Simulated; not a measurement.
The structure below was handed to an optimiser as a first guess. WF6 (intended: SMILES [F][W]([F])([F])([F])([F])[F]), positions of W1 and F5 exchanged.

```xyz
7

W     -0.8884    -1.5941    -0.1905
F      1.1211    -0.4605    -1.3804
F     -1.1193     0.4587     1.3784
F     -1.1558     0.7887    -1.1903
F      0.0006     0.0001    -0.0011
F      0.8879     1.5945     0.1935
F      1.1540    -0.7874     1.1904
```
Charge 0, spin multiplicity 1.

The numbers are results of B3LYP (VWN5)-D3(BJ)/def2-TZVP with def2 ECPs, restricted, not measurements.

After 27 energy evaluations the energy has fallen by 2921.5 kJ/mol and the intended bonds are there. Against the start: Newly counted as bonds: W1–F6 (3.67 → 1.85 Å). The end point (Oh): minimum.

Final geometry:
```xyz
7

W      0.0000     0.0000     0.0000
F      0.7506    -0.5009    -1.6105
F     -0.7506     0.5009     1.6105
F     -1.6865    -0.2113    -0.7204
F      1.6865     0.2113     0.7204
F      0.0112     1.7642    -0.5435
F     -0.0112    -1.7642     0.5435
```

The atoms move far (RMSD 1.31 Å between start and end): W returns to the centre and the fluorines rearrange around it, with the energy falling along the way. Spin–orbit coupling is left out, which matters for heavy atoms. Bonds are judged by distance (1.2 times the sum of covalent radii, 1.32 for bridging hydrogen, 1.5 where pieces are held stiffly; atoms across a flat four-ring of two O, N, S or halogen bridges, and doubly bridged s-block atoms, are not joined).
